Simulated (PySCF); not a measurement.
Someone meant to run CCSD/def2-SVP (PySCF) on CH3, charge +1, singlet, geometry from GFN2-xTB (a state made from the parent by changing its charge).

PySCF was given this input:
```python
from pyscf import gto, scf, cc

mol = gto.Mole()
mol.atom = '''
    C     0.00000000    0.00000000    0.00000000
    H    -0.02919909    1.10223453   -0.00753304
    H     0.96917603   -0.52580274    0.00772045
    H    -0.93997694   -0.57643180   -0.00018741
'''
mol.basis = 'def2-svp'
mol.verbose = 4
mol.build()

mf = scf.RHF(mol)
mf.kernel()

mycc = cc.CCSD(mf)
mycc.kernel()
print('E(CCSD) = %.10f' % mycc.e_tot)
mf.analyze()
```

The log (banner, timings and long lists left out):

```
Traceback (most recent call last):
  File "input.py", line 12, in <module>
  File "site-packages/pyscf/gto/mole.py", line 2604, in build
  File "site-packages/pyscf/gto/mole.py", line 2392, in nelec
RuntimeError: Electron number 9 and spin 0 are not consistent
Note mol.spin = 2S = Nalpha - Nbeta, not 2S+1
```

Problem. Why isn't this the intended calculation, and what should change?

Solution. The charge was left out. The program stops before any SCF cycle: `RuntimeError: Electron number 9 and spin 0 are not consistent`. Mend: charge=1.
```diff
 mol.basis = 'def2-svp'
+mol.charge = 1
 mol.build()
```
The mended run converges to -39.33471 Eh.
